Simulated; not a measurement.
Born–Oppenheimer molecular dynamics of CH$_{4}$F$_{2}$OTi (9 atoms, charge 0, multiplicity 1). It starts at the highest image of a converged band. Of that band: The profile has 2 maxima (images 5, 8) with wells between them (image 7): this band takes more than one step, which may be the mechanism or a detour left from its start path. A vibrational analysis at the climbing image gives one clearly imaginary mode, 1433i cm⁻¹: a first-order saddle point.

Level of theory: UKS PBE0-D4/def2-SVP.

```yaml
ensemble: NVE (velocity Verlet)
time_step: 0.5 fs
steps_asked: 200
starting_velocities_drawn_for: 100 K
seed: 7499
```

First frame:

```xyz
9
Properties=species:S:1:pos:R:3
Ti -0.837 -0.742 -0.169
C 0.746 0.779 -0.051
O -0.334 -1.138 1.372
H 0.388 -0.181 0.975
F -2.425 0.003 -0.239
F -0.460 -1.953 -1.384
H 0.128 1.667 -0.264
H 1.311 0.489 -0.953
H 1.484 1.075 0.711
```

**Question.** How far do the bonds stretch over the last three quarters of this one trajectory? (Pairs bonded in most of those frames.)

**Answer.** 
```
  bond  mean (Å)  spread (Å)  shortest  longest
Ti1–C2     2.076       0.079      1.95     2.18
Ti1–O3     1.788       0.031      1.74     1.84
Ti1–F5     1.738       0.018      1.68     1.76
Ti1–F6     1.733       0.014      1.70     1.75
 C2–H7     1.105       0.005      1.09     1.11
 C2–H8     1.107       0.012      1.08     1.13
 C2–H9     1.107       0.009      1.09     1.13
 O3–H4     0.979       0.027      0.93     1.02
```

Mean temperature of the second half: 743 K. The conserved energy stayed within 0.12 meV per atom of its start (net change -0.051 meV per atom), so the integration is sound. The kinetic energy rose, since the run started high on the potential surface and went downhill. A run of 0.1 ps of so small a system gives no equilibrium averages. The orbitals were unrestricted but ended closed-shell.

Time of the run: 17 min on 4 threads of Arm Neoverse N1, on a shared host, peak memory 0.37 GiB.
